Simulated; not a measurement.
Reactions of C2H9AlSn, SMILES `[CH3][Al]([CH3])[SnH3]`.

Program: an electronic-structure code. Geometries: PBE0-D4/def2-TZVP. ΔE: electronic, gas phase. CCSD(T)/CBS adds triple-zeta CCSD(T) − MP2 to the extrapolated MP2 energy (def2 sets, frozen cores). This one scheme is used for every species. Functionals use def2-TZVPP. B3LYP here is the variant with VWN-RPA as its local correlation; programs differ in this. Triplets are unrestricted, without spin–orbit coupling. def2 core potentials past Kr. For Sn outer-core shells are correlated without core-valence functions, which leaves a few kJ/mol of doubt a bond. One conformer a species, not always the lowest.

```
                                                                                          reaction  MP2/CBS(def2) (kJ/mol)  B3LYP-D4 (kJ/mol)  PBE-D4 (kJ/mol)  CCSD(T)/CBS(def2) (kJ/mol)
                              `[CH3][Al]([CH3])[SnH3]` + `BN` → `B[NH][Al]([CH3])[CH3]` + `[SnH4]`                     -35                -39              -25                         -35
                                `[CH3][Al]([CH3])[SnH3]` + HCl → `[CH3][Al]([CH3])[Cl]` + `[SnH4]`                    -129               -132             -120                        -126
`[CH3][Al]([CH3])[SnH3]` + `[CH3][Al]([SiH3])[Cl]` → `C[SiH2][Al]([CH3])[Cl]` + `[CH3][AlH][SnH3]`                      12                 11               11                          12
                                 `[CH3][Al]([CH3])[SnH3]` → `[CH3][AlH][SnH3]` + `[CH2]` (triplet)                     498                473              488                         482
                      `[CH3][Al]([CH3])[SnH3]` + `CC[SiH3]` → `CC[SiH2][SnH3]` + `[CH3][AlH][CH3]`                      21                 20               20                          22
                              `[CH3][Al]([CH3])[SnH3]` + `CCS` → `CC[S][SnH3]` + `[CH3][AlH][CH3]`                     -13                 -8               -1                          -7
                             `[CH3][Al]([CH3])[SnH3]` + `CCN` → `CC[NH][SnH3]` + `[CH3][AlH][CH3]`                      56                 60               71                          59
                        `[CH3][Al]([CH3])[SnH3]` + silanol → `[SiH3][O][SnH3]` + `[CH3][AlH][CH3]`                      15                 13               29                          15
                  `[CH3][Al]([CH3])[SnH3]` + `OC(F)(F)F` → `FC(F)(F)[O][SnH3]` + `[CH3][AlH][CH3]`                       9                  4               20                           9
```

Largest T1 diagnostic: 0.013, for `[SnH4]`.

Wall-clock times of runs on species here (2 to 14 atoms): PBE-D4/def2-TZVPP single point (21 runs), 0.25 to 3.8 s each on 2 to 4 threads, plus one NVIDIA H100 GPU for one of the runs; B3LYP-D4/def2-TZVPP single point (21 runs), 0.25 to 8 s each on 2 to 4 threads, plus one NVIDIA H100 GPU for one of the runs; PBE0-D4/def2-TZVP relaxation (21 runs), 0.65 to 86 s each on 2 to 4 threads, plus one NVIDIA H100 GPU for one of the runs; PBE0-D4/def2-TZVP vibrational analysis (16 runs), 1.5 s to 3.5 min each on 2 to 4 threads. They ran on various AMD EPYC, Arm Neoverse and Intel Xeon processors (where recorded). Some hosts and some GPUs were shared, so the times are rough. The program was a development build.
